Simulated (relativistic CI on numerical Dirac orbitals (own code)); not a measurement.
Method of calculation: Dirac-Coulomb-Breit CI, separate exchange-only KLI orbitals for each configuration, model QED (radiative potential, 1s self-energy scaled to tabulated hydrogen-like ionisation energies), unscaled Slater integrals (own radial code, finite nucleus).

CI space (outside the closed core [Ne]): 3s2 3p6 3d8, 3s2 3p5 3d9, 3s2 3p4 3d10, 3s 3p6 3d9, 3p6 3d10, 3s 3p5 3d10, 3s2 3p6 3d7 4s, 3s2 3p6 3d7 4p, 3s2 3p4 3d9 4s, 3s2 3p6 3d7 4d, 3s2 3p5 3d8 4s, 3s2 3p6 3d7 4f, 3s2 3p4 3d9 4p, 3s2 3p6 3d6 4s2, 3s2 3p4 3d9 4d, 3s2 3p5 3d8 4p, 3s 3p5 3d9 4s, 3s2 3p6 3d6 4s 4p, 3s2 3p5 3d8 4d, 3s 3p5 3d9 4p, 3s2 3p6 3d6 4s 4d, 3s2 3p6 3d7 5s, 3s2 3p5 3d8 4f, 3s2 3p6 3d6 4p2, 3s 3p6 3d8 4s, 3s2 3p5 3d7 4s2, 3s2 3p6 3d7 5p, 3s 3p5 3d9 4d, 3s2 3p6 3d6 4p 4d, 3s2 3p6 3d7 5d, 3s2 3p5 3d7 4s 4p, 3p6 3d9 4s, 3s2 3p6 3d7 5f, 3s 3p6 3d8 4p, 3s2 3p6 3d7 5g, 3p6 3d9 4p. Levels of other configurations are missing.

At this charge energies of transitions that change n are usually good to better than 1 %, and those within a shell (Δn = 0) to a few per cent.

Outline of the computed level scheme of No LXXVII. Lowest level of each configuration: 3s2 3p6 3d8 3F_4 at 0.00 eV; 3s2 3p5 3d9 3F°_4 at 871.36 eV; 3s2 3p4 3d10 3P_2 at 1791.05 eV; 3s 3p6 3d9 3D_3 at 2922.78 eV; 3s2 3p6 3d7 4s 5F_5 at 3481.86 eV; 3s2 3p6 3d7 4p 3F°_4 at 3651.56 eV; 3s 3p5 3d10 3P°_2 at 3797.96 eV.

Some strong electric-dipole decays among the lowest 45 levels: 3s2 3p4 3d10 1D_2 → 3s2 3p5 3d9 3F°_3 (8.2e+13 s⁻¹); 3s2 3p5 3d9 3D°_1 → 3s2 3p6 3d8 3F_2 (7.1e+13 s⁻¹); 3s 3p6 3d9 3D_3 → 3s2 3p5 3d9 3F°_4 (5.9e+13 s⁻¹); 3s2 3p5 3d9 3F°_3 → 3s2 3p6 3d8 1G_4 (5.7e+13 s⁻¹); 3s 3p5 3d10 3P°_2 → 3s2 3p4 3d10 3P_2 (4.6e+13 s⁻¹); 3s 3p6 3d9 3D_2 → 3s2 3p5 3d9 3F°_3 (4.4e+13 s⁻¹); 3s2 3p5 3d9 3F°_2 → 3s2 3p6 3d8 3F_2 (3.9e+13 s⁻¹); 3s 3p6 3d9 1D_2 → 3s2 3p5 3d9 1D°_2 (3.3e+13 s⁻¹).

LS names give the leading component of a level, which can be under half, so a name can repeat, a term be missing and a line seem to break the LS rules.

Run time: the run behind this needed 11 s of wall time on one thread (processor not recorded).
